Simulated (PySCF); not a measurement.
[Mn(CN)4]2- holds Mn(II), d5, at total charge -2. The structure is a model geometry with rigid ligands and bond lengths from ionic radii, not a minimum; coordination tetrahedral, point group Td, metal–donor distances 1.95 Å.

```
9

Mn    0.000    0.000    0.000
C     1.126    1.126    1.126
N     1.798    1.798    1.798
C    -1.126   -1.126    1.126
N    -1.798   -1.798    1.798
C    -1.126    1.126   -1.126
N    -1.798    1.798   -1.798
C     1.126   -1.126   -1.126
N     1.798   -1.798   -1.798
```

Method (PySCF 2.14, density fitting): CASSCF(5,5) with orbitals averaged over all microstates of the shell, strongly contracted NEVPT2 on the averaged canonical orbitals; basis x2c-TZVPall on the metal, x2c-SVPall elsewhere; spin-free X2C; IEF-PCM water; spin-orbit coupling by state interaction with the mean-field operator over all roots.

Q: What is the ground state?

A: 6A1 (S = 5/2, orbital degeneracy 1), with 2.0 electrons in the lower (e-type) set and 3.0 in the upper (t2-type) set, by NEVPT2.

Q: Which is the lowest state of another spin?

A: 4T1 at 17931 cm⁻¹ by NEVPT2; CASSCF alone puts it at 22674 cm⁻¹ above the same ground state.

Q: Give the fitted ligand-field and repulsion parameters.

A: At CASSCF level (the NEVPT2 levels don't fit a ligand-field model well): orbital energies 0, 0, 6780, 6780, 6780 cm⁻¹; 10Dq = 6780 cm⁻¹; B = 887 cm⁻¹; C = 3596 cm⁻¹; B over its free-ion value at the same level 0.798; rms of the fit 426 cm⁻¹; ζ = 275 cm⁻¹ (free ion 317).

Q: What are the magnetic parameters?

A: The ground multiplet follows a spin Hamiltonian with S = 5/2, g = 2.002, 2.002, 2.002, D = 0 (spin-orbit part alone); the lowest levels hold 100 % of the spin-free ground state. μeff is 5.92 μB at 300 K and 5.92 μB at 10 K; the spin-only value is 5.92 μB.

Gaps between spin states lean to high spin in this active space.

The job took 17 s on one thread of Arm Neoverse V2 (shared host), with 160 basis functions, launched as `OMP_NUM_THREADS=1 python lf_run.py task.json out`.
